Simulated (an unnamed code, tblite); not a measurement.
Cost and result up the ladder for Ge₄O₉H₂ (15 atoms). Charge 0, multiplicity 1. Geometry: PBE-D4/def2-SVP.

```csv
atom,x (Å),y (Å),z (Å)
Ge1,0.315,-0.895,0.278
Ge2,0.254,1.018,-1.394
Ge3,0.160,-0.262,3.344
Ge4,-0.712,-1.693,-2.509
O5,0.551,-0.685,4.881
O6,-0.301,-2.169,-0.815
O7,-1.287,-2.721,-3.653
O8,0.538,-1.381,1.941
O9,-0.405,0.065,-2.758
O10,-0.598,1.179,2.686
O11,0.495,2.677,-1.891
O12,-0.804,0.569,0.051
O13,1.596,0.016,-0.653
H14,-0.788,1.096,1.704
H15,0.988,3.186,-1.215
```

The unnamed code on 4 threads of Intel Xeon on a shared host; xTB runs through tblite. Times are rough, summed over both states, and most runs start from the orbitals of an earlier one. PBE0-D4/def2-SVP serves as the yardstick here, not as an exact answer. The other state is a triplet.

The xTB rows come from tblite. HOMO above LUMO, or a gap near zero within one spin, warns that the state may not be the lowest or that an electron is smeared out. The structure comes from a short search, and lower isomers may exist.

xTB has no spin-polarisation term.

```json
{"level": "GFN1-xTB", "functions": "76", "vertical triplet (eV)": "5.94", "difference from PBE0-D4/def2-SVP (eV)": "2.30", "remarks": "–"}
{"level": "PBE-D4/def2-SVP", "functions": "264", "vertical triplet (eV)": "3.19", "difference from PBE0-D4/def2-SVP (eV)": "-0.45", "remarks": "gap within one spin near zero (triplet)"}
{"level": "GFN2-xTB", "functions": "74", "vertical triplet (eV)": "4.04", "difference from PBE0-D4/def2-SVP (eV)": "0.39", "remarks": "–"}
{"level": "PBE0-D4/def2-SVP", "functions": "264", "vertical triplet (eV)": "3.65", "difference from PBE0-D4/def2-SVP (eV)": "0.00", "remarks": "–"}
```

Task: Estimate how long each takes.

Result: PBE-D4/def2-SVP 42 s; PBE0-D4/def2-SVP 2.1 min. On shared hardware such times vary by a factor of up to 3.

Wall-clock times with 15 atoms in the input: PBE-D4/def2-SVP single point in the unnamed code (2 runs), 8.5 to 33 s each on 4 threads; PBE0-D4/def2-SVP single point in the unnamed code (2 runs), 22 s to 1.7 min each on 4 threads. They ran on Intel Xeon at 2.5 GHz. The machines were shared with other jobs. The unnamed code was a development build.
